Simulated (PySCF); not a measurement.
## Correlation energy of Fe (iron, neutral)

[Ar] 3d7 4s1, high-spin 5F determinant (an excited configuration). Computed with PySCF 2.14 in x2c-QZVPPall, with scalar relativity by spin-free X2C-1e. Frozen: [Ar]; 8 electrons correlated.

```tsv
level	correlation energy (mhartree)
CCSD	-233.04
(T)	-11.62
CCSD(T)	-244.66
```

Diagnostics: T1 = 0.027, D1 = 0.0637, largest double amplitude 0.025.

Cost of the coupled-cluster step: about 50 core-seconds, for 8 correlated electrons.

Iterations:

```
CC2 = 0
CCSD nocc = (np.int64(6), np.int64(2)), nmo = (94, 94)
frozen orbitals [[0, 1, 2, 3, 4, 5, 6, 7, 8], [0, 1, 2, 3, 4, 5, 6, 7, 8]]
max_cycle = 100
direct = 0
conv_tol = 1e-08
conv_tol_normt = 1e-06
diis_space = 8
diis_start_cycle = 0
Init t2, MP2 energy = -0.241900104553316
Init E_corr(UCCSD) = -0.241900104561255
cycle = 1  E_corr(UCCSD) = -0.224121912355645  dE = 0.0177781922  norm(t1,t2) = 0.0937866
cycle = 2  E_corr(UCCSD) = -0.233016628050132  dE = -0.00889471569  norm(t1,t2) = 0.0403942
cycle = 3  E_corr(UCCSD) = -0.231760342364776  dE = 0.00125628569  norm(t1,t2) = 0.0289619
cycle = 4  E_corr(UCCSD) = -0.232698352547463  dE = -0.000938010183  norm(t1,t2) = 0.0105106
cycle = 5  E_corr(UCCSD) = -0.232983251009899  dE = -0.000284898462  norm(t1,t2) = 0.00310053
cycle = 6  E_corr(UCCSD) = -0.233030148678231  dE = -4.68976683e-05  norm(t1,t2) = 0.00157263
cycle = 7  E_corr(UCCSD) = -0.233017160302002  dE = 1.29883762e-05  norm(t1,t2) = 0.000726962
cycle = 8  E_corr(UCCSD) = -0.233029049577439  dE = -1.18892754e-05  norm(t1,t2) = 0.000399959
cycle = 9  E_corr(UCCSD) = -0.233043807180495  dE = -1.47576031e-05  norm(t1,t2) = 0.000183994
cycle = 10  E_corr(UCCSD) = -0.233040921096359  dE = 2.88608414e-06  norm(t1,t2) = 7.43743e-05
cycle = 11  E_corr(UCCSD) = -0.23303987674255  dE = 1.04435381e-06  norm(t1,t2) = 3.33673e-05
cycle = 12  E_corr(UCCSD) = -0.233040609992245  dE = -7.33249695e-07  norm(t1,t2) = 1.04443e-05
cycle = 13  E_corr(UCCSD) = -0.233040504498456  dE = 1.05493789e-07  norm(t1,t2) = 3.24423e-06
cycle = 14  E_corr(UCCSD) = -0.233040442779167  dE = 6.17192887e-08  norm(t1,t2) = 1.74592e-06
cycle = 15  E_corr(UCCSD) = -0.233040440519944  dE = 2.25922289e-09  norm(t1,t2) = 7.33254e-07
UCCSD converged
E(UCCSD) = -1271.530227506558  E_corr = -0.2330404405199444
UCCSD(T) correction = -0.0116159364591258
```
